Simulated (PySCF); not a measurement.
# Electron correlation in Pt⁻ (platinum, charge -1)

[Xe] 4f14 5d9 6s2, 2D determinant. Calculation: PySCF 2.14, in x2c-TZVPPall with one added diffuse shell each of s, p, d, f type (12s8p8d4f1g, 113 functions); scalar relativity by spin-free X2C-1e. Frozen: [Xe] 4f14; 11 electrons correlated.

| level | correlation energy (mhartree) |
| --- | --- |
| CCSD | -335.32 |
| (T) | -19.10 |
| CCSD(T) | -354.42 |

Diagnostics: T1 = 0.046, D1 = 0.1846, largest double amplitude 0.063.

Spin-orbit coupling, absent here, splits the open shell strongly. T1 exceeds 0.03, a sign that the reference determinant is poor.

Cost of the coupled-cluster step: of the order of 60 core-seconds, for 11 correlated electrons.
